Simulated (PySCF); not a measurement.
Isomers of C3H7N. All species are isolated molecules in the gas phase. One relaxed conformer stands for each flexible species; it need not be the lowest. Strings in code marks are SMILES.

The numbers are results of PySCF with PBE-D3(BJ)/def2-TZVP // PBE0-D3(BJ)/def2-TZVP, not measurements. All candidates: neutral, multiplicity 1. 

HOMO: -4.56 eV
HOMO–LUMO gap: 4.77 eV

Name which member has these values.
(A) `C/C=C/N`
(B) `[H]/N=C\CC` (C–C–C–N torsion 122°)
(C) `C=C(C)N`
(D) `CC(C)=N`

A, `C/C=C/N`. The others give `[H]/N=C\CC` (C–C–C–N torsion 122°): -5.94 eV, 4.77 eV; `C=C(C)N`: -4.75 eV, 4.75 eV; `CC(C)=N`: -5.85 eV, 4.97 eV
